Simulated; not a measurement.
The cluster Si₂N₄ (the lowest singlet isomer of a short search), 6 atoms. Hardware: 2 threads of Arm Neoverse V2 on a shared host.

Correlated methods freeze 14 core orbitals.

**Question.** How many basis functions does each of these runs have, and roughly what does it cost? BHLYP-D4/def2-TZVP, charge 0 singlet, energy, from earlier orbitals; RPA@PBE/def2-TZVP, charge 0 singlet, energy, from earlier orbitals; CCSD(T)/def2-TZVPP, charge 0 singlet, energy, from earlier orbitals; PBE0-D4/def2-TZVPD, charge -1 doublet at the geometry of the charge 0 singlet, energy, from earlier orbitals; LDA (SPW92)/def2-TZVP, charge 0 singlet, energy, from earlier orbitals; r2SCAN-D4/def2-TZVP, charge 1 doublet at the geometry of the charge 0 singlet, energy, from earlier orbitals; r2SCAN-D4/def2-TZVP, charge 0 singlet, energy and forces, from earlier orbitals; PBE-D4/def2-TZVP, charge 1 doublet at the geometry of the charge 0 singlet, energy, from earlier orbitals; PBE-D4/def2-TZVP, charge 0 triplet at the geometry of the charge 0 singlet, energy, from earlier orbitals; PBE0-D4/def2-TZVPD, charge 0 singlet, energy, from earlier orbitals; PBE-D4/def2-TZVPD, charge -1 doublet at the geometry of the charge 0 singlet, energy, from earlier orbitals; HSE06-D4/def2-TZVP, charge 0 singlet, energy, from earlier orbitals.

**Answer.** Other jobs shared the machine, so times can vary by a factor of up to 3. A dash marks memory too small to be measured apart from the calling script's.

```json
{"run": "LDA (SPW92)/def2-TZVP, charge 0 singlet, energy, from earlier orbitals", "functions": "198", "fitting or Cholesky vectors": "1124", "wall time": "1.5 s", "peak host memory (GiB)": "–"}
{"run": "BHLYP-D4/def2-TZVP, charge 0 singlet, energy, from earlier orbitals", "functions": "198", "fitting or Cholesky vectors": "1232", "wall time": "3.6 s", "peak host memory (GiB)": "–"}
{"run": "HSE06-D4/def2-TZVP, charge 0 singlet, energy, from earlier orbitals", "functions": "198", "fitting or Cholesky vectors": "1156", "wall time": "3.9 s", "peak host memory (GiB)": "–"}
{"run": "PBE-D4/def2-TZVP, charge 1 doublet at the geometry of the charge 0 singlet, energy, from earlier orbitals", "functions": "198", "fitting or Cholesky vectors": "1124", "wall time": "4.5 s", "peak host memory (GiB)": "–"}
{"run": "PBE0-D4/def2-TZVPD, charge 0 singlet, energy, from earlier orbitals", "functions": "234", "fitting or Cholesky vectors": "1308", "wall time": "5.5 s", "peak host memory (GiB)": "0.61"}
{"run": "RPA@PBE/def2-TZVP, charge 0 singlet, energy, from earlier orbitals", "functions": "198", "fitting or Cholesky vectors": "1242", "wall time": "6 s", "peak host memory (GiB)": "–"}
{"run": "PBE-D4/def2-TZVP, charge 0 triplet at the geometry of the charge 0 singlet, energy, from earlier orbitals", "functions": "198", "fitting or Cholesky vectors": "1124", "wall time": "6 s", "peak host memory (GiB)": "–"}
{"run": "r2SCAN-D4/def2-TZVP, charge 0 singlet, energy and forces, from earlier orbitals", "functions": "198", "fitting or Cholesky vectors": "1124", "wall time": "6 s", "peak host memory (GiB)": "–"}
{"run": "PBE-D4/def2-TZVPD, charge -1 doublet at the geometry of the charge 0 singlet, energy, from earlier orbitals", "functions": "234", "fitting or Cholesky vectors": "1266", "wall time": "7.5 s", "peak host memory (GiB)": "–"}
{"run": "PBE0-D4/def2-TZVPD, charge -1 doublet at the geometry of the charge 0 singlet, energy, from earlier orbitals", "functions": "234", "fitting or Cholesky vectors": "1308", "wall time": "12 s", "peak host memory (GiB)": "0.82"}
{"run": "r2SCAN-D4/def2-TZVP, charge 1 doublet at the geometry of the charge 0 singlet, energy, from earlier orbitals", "functions": "198", "fitting or Cholesky vectors": "1124", "wall time": "12 s", "peak host memory (GiB)": "–"}
{"run": "CCSD(T)/def2-TZVPP, charge 0 singlet, energy, from earlier orbitals", "functions": "208", "fitting or Cholesky vectors": "1304", "wall time": "1.7 min", "peak host memory (GiB)": "2.7"}
```
